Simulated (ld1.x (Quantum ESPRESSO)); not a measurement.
## carbon: PAW pseudisation with PBE, scalar-relativistic reference atom.

| Quantity | Value |
| --- | --- |
| Element | C (Z = 6) |
| Generator | ld1.x (Quantum ESPRESSO) 7.5 |
| Type | PAW |
| Functional | PBE |
| Relativity | scalar-relativistic |
| Frozen core | [He] |
| Valence charge | 4 |
| Reference configuration | 2s2 2p2 |
| Partial waves | 2s (bound): rcut 1.25, rcutus 1.55 bohr; 2s channel at -0.4 Ry: rcut 1.25, rcutus 1.55 bohr; 2p (bound): rcut 1.95, rcutus 2.60 bohr; 2p channel at 0.15 Ry: rcut 1.95, rcutus 2.60 bohr |
| Local potential | all-electron potential smoothed inside 2.15 bohr (lloc = -1) |
| Core correction | a·sin(br)/r model core, default radius (ld1.x builds one for every PAW set, though the input has nlcc=.false.) |
| Augmentation charge | BESSEL, radius 1.00 bohr |

All-electron outer shells of the reference configuration (PBE, scalar-relativistic, ld1.x):

```json
{"shell": "1s", "level (eV)": "-273.38", "outermost node (bohr)": "–", "outermost maximum (bohr)": "0.17"}
{"shell": "2s", "level (eV)": "-13.75", "outermost node (bohr)": "0.38", "outermost maximum (bohr)": "1.22"}
{"shell": "2p", "level (eV)": "-5.29", "outermost node (bohr)": "–", "outermost maximum (bohr)": "1.20"}
```

Problem. Estimate the cutoffs (Ry, on a coarse ladder) from which the occupation-weighted sum of valence levels, in a spherical-Bessel basis at the reference potential, stays within 10 and 1 mRy of its value at 400 Ry.

Solution. 10 Ry and 18 Ry.

Problem. What does a ghost test show?

Solution. No extra level below or beside the all-electron valence levels (s, p, d, f tested).

Problem. Is the overlap operator S = 1 + Σ q|β⟩⟨β| positive definite (Bessel basis up to 400 Ry)?

Solution. Yes: its lowest eigenvalue is 0.53 (s channel).

Problem. Which valence shell sets the plane-wave cutoff?

Solution. 2s: its level needs 15 Ry to come within 1 mRy, against 10 Ry for 2p.

Its largest configuration-test error is -1.2 meV (2s2 2p1). Test run stopped at test 2 of 7 (negative rho).

Cost: the run behind this took 2.2 s (wall time) on one thread (processor not recorded).
